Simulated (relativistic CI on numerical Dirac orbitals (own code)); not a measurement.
**N2+ to Mc2+: a trend down a group**

These numbers are calculated, not measured: Dirac-Coulomb-Breit CI, orbitals from a KLI potential per configuration, model QED, valence Slater integrals scaled by 0.85 (own radial code, finite nucleus).

Each species is treated in one configuration, given outside its closed core. Radial values are for the open shell of highest l, unscaled and averaged over j; ζ includes the Breit term. Labels give the leading LS character, summed over repeated terms.

```tsv
Ion	Configuration	Its lowest level	LS weight (%)	g_J	g√(J(J+1))	Next level	E (cm⁻¹)	⟨r⟩ (bohr)	⟨r²⟩ (bohr²)
N2+	2p	²P°1/2	100	0.666	0.58	²P°3/2	176.57	1.137	1.596
P2+	3p	²P°1/2	100	0.666	0.58	²P°3/2	564.42	1.994	4.607
As2+	4p	²P°1/2	100	0.666	0.58	²P°3/2	2918.8	2.179	5.431
Sb2+	5p	²P°1/2	100	0.666	0.58	²P°3/2	6574.4	2.539	7.284
Bi2+	6p	²P°1/2	100	0.666	0.58	²P°3/2	21267	2.644	7.88
Mc2+	7p	²P°1/2	100	0.666	0.58	²P°3/2	60312	2.769	8.691
```

With one configuration, terms of near-neutral atoms and ions can be 10 to 25 % off, and close levels can change places.

Time and hardware: 6 timed runs behind this needed 0.03 to 0.16 s of wall time each (median 0.06 s), on one thread (processor not recorded).
